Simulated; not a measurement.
Two structures of CH$_{5}$BO$_{2}$, closed shell, reached by relaxing down either side of one saddle point (PBE0-D4/def2-TZVP). Energies are electronic, without zero-point energy. Basis: def2-TZVPP and def2-QZVPP; cores frozen in the correlated methods. Extrapolation: Hartree–Fock as exp(−7.88 √X), correlation as X^−2.97. First:

```
atom    x (Å)    y (Å)    z (Å)
  B1  -0.9373   0.2887   0.4474
  O2   0.2514   0.4383  -0.1878
  C3   1.0836  -0.6635  -0.4740
  O4  -1.7025   1.3789   0.7004
  H5  -1.2935   2.1900   0.3823
  H6  -1.3368  -0.7864   0.7955
  H7   2.0514  -0.5190   0.0113
  H8   1.2395  -0.7260  -1.5533
  H9   0.6440  -1.6010  -0.1219
```

Second:

B1  (-1.560, 0.249, 0.508)
O2  (0.251, 0.433, 0.427)
C3  (1.046, -0.438, -0.377)
O4  (-2.081, 1.341, 0.302)
H5  (0.279, 1.344, 0.106)
H6  (-1.664, -0.914, 0.737)
H7  (2.104, -0.217, -0.229)
H8  (0.786, -0.347, -1.434)
H9  (0.839, -1.451, -0.039)
(Å)

Task: Which bonds change from the first to the second?

Result: CH₅BO₂ ([CH3][O][BH][OH]) → CH₄O ([CH3][OH]) + BHO ([BH][O]) (still joined by a long B–O bond); bonds formed: O2–H5; bonds broken: O4–H5; bonds weakened to dative contacts: B1–O2.

Task: Give the saddle point's structure and its height above each. (To be estimated.)

Result: The calculation gives: 52.59 kcal/mol above the first and 10.29 kcal/mol above the second (CCSD(T) at an estimated basis limit (MP2 extrapolated from triple and quadruple zeta, plus CCSD(T) − MP2 in triple zeta)).
```
atom    x (Å)    y (Å)    z (Å)
  B1  -1.3200   0.2071   0.5065
  O2   0.2217   0.3178   0.5096
  C3   1.0395  -0.4490  -0.3746
  O4  -1.6449   1.4026   0.1780
  H5  -0.2313   1.2986   0.1708
  H6  -1.8158  -0.8412   0.7760
  H7   2.0651  -0.0936  -0.2883
  H8   0.6958  -0.3480  -1.4070
  H9   0.9897  -1.4943  -0.0712
```

The T1 diagnostic stays at or below 0.017.

Labels in which every atom is bracketed show which atoms are joined, not bond orders.

For scale, one of the runs: CCSD(T)/def2-TZVPP, 194 basis functions, launched by `dft run in.yaml --threads 2 --pin off --events-out ev --progress --plain --max-ram 4352MiB`. Time: 48 s of wall clock on 2 CPU threads of an Intel Xeon Platinum 8175M; the host was shared. Peak host memory: 2.4 GiB.
